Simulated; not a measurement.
`C[O][V](=[O])([OH])[OH]` + `OC([SiH3])S` → `CSC(O)[SiH3]` + `[O]=[V]([OH])([OH])[OH]`  (substitution at a C–O bond)

Program: an electronic-structure code. Geometries: PBE0-D4/def2-TZVP. ΔE: electronic, gas phase. CBS: MP2 limit from def2 TZ/QZ plus the TZ coupled-cluster correction, frozen cores. Functionals use def2-TZVPP. For V outer-core shells are correlated without core-valence functions, which leaves a few kJ/mol of doubt a bond. Scalar relativity is left out up to krypton. Each species was taken in one conformer, which may not be the lowest.

| level | ΔE (kcal/mol) |
| --- | --- |
| r2SCAN-D4 | -11.7 |
| PBE0-D4 | -12.3 |
| PBE0 | -11.9 |
| HF/def2-TZVPP | -9.8 |
| MP2/def2-TZVPP | -11.7 |
| SCS-MP2/def2-TZVPP | -10.7 |
| CCSD/def2-TZVPP | -11.1 |
| CCSD(T)/def2-TZVPP | -11.2 |

Question: What does CCSD(T)/CBS give? (Best estimate.)

Answer: the program gave: -12.2 kcal/mol. The listed levels differ from it by 0.5, -0.1, 0.3, 2.4, 0.5, 1.5, 1.1, 1.0 kcal/mol.

Largest T1 diagnostic among the species: 0.032, so the coupled-cluster value is less sure than usual.

In def2-TZVPP, CCSD(T) changes the Hartree–Fock value by −1.4 kcal/mol (the triples alone add −0.0 kcal/mol) and MP2 changes it by −1.9 kcal/mol.

CCSD(T)/CBS has its own doubt, a few kJ/mol and more with outer-core shells, so smaller differences from it don't rank the levels.

Wall-clock times of runs on species here: CCSD(T)/def2-TZVPP single point (4 runs), 13 s to 3.7 min each. They ran on 2 to 4 threads of Arm Neoverse V1 or Arm Neoverse V2 (where recorded), plus one NVIDIA H100 GPU for one of the runs. Some shared hosts and GPUs; development build.
